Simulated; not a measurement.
The same path of F2GeH2 + H2 (7 atoms, charge 0, multiplicity 1) was run twice with different band settings. Lost on the way: Ge1–F2, H6–H7. Made: Ge1–H6, F2–H7.

Computed with RKS PBE-D4/def2-SVP.

Relaxed end points:

```xyz
7
Properties=species:S:1:pos:R:3
Ge 0.322 0.000 -0.187
F 0.283 0.000 1.566
F 2.022 0.000 -0.598
H -0.280 1.335 -0.674
H -0.280 -1.335 -0.674
H -2.853 0.000 1.390
H -2.162 0.000 1.728
```

```xyz
7
Properties=species:S:1:pos:R:3
Ge -0.664 0.200 -0.400
F -0.353 -0.932 2.305
F 0.680 0.686 0.694
H -0.390 1.040 -1.671
H -0.502 -1.314 -0.644
H -1.973 0.607 0.308
H 0.254 -0.286 1.959
```

Common settings: movable images 5; climbing image yes; spring 5.0 eV/Å²; optimiser quadratic models (default); start path through a guess of the saddle point; force threshold 0.03 eV/Å; end points relaxed.

| run | iteration limit |
| --- | --- |
| 1 | 60 |
| 2 | 3 |

**Question.** What does each run give, and how far can it be trusted?

**Answer.** Run 1: converged after 34 iterations, highest image 1.634 eV above the first end. A vibrational analysis at the climbing image gives one clearly imaginary mode, 791i cm⁻¹: a first-order saddle point.
Run 2: not converged after 3 iterations, highest image 1.491 eV above the first end. The band didn't meet its force threshold, so its energies are provisional: the largest band force was still 1.88 eV/Å, and over the last iterations the top moved between 1.49 and 10.68 eV.
The orbitals stay closed-shell, which can raise the energy where a bond breaks towards radicals; this wasn't checked here.

Run times: 5 timed runs behind this (1 unconverged or failed) lasted 13 s to 3.3 min of wall time each (median 34 s), on one thread of Intel Xeon Platinum 8488C (Sapphire Rapids). For example: PBE-D4/def2-SVP relaxation (2 runs, 7 atoms), 13 to 34 s each; PBE-D4/def2-SVP vibrational analysis, 35 s; PBE-D4/def2-SVP path search (7 atoms), 3.3 min. Each time covers all that its run computed. The hosts were shared with other jobs. The program was a development build.
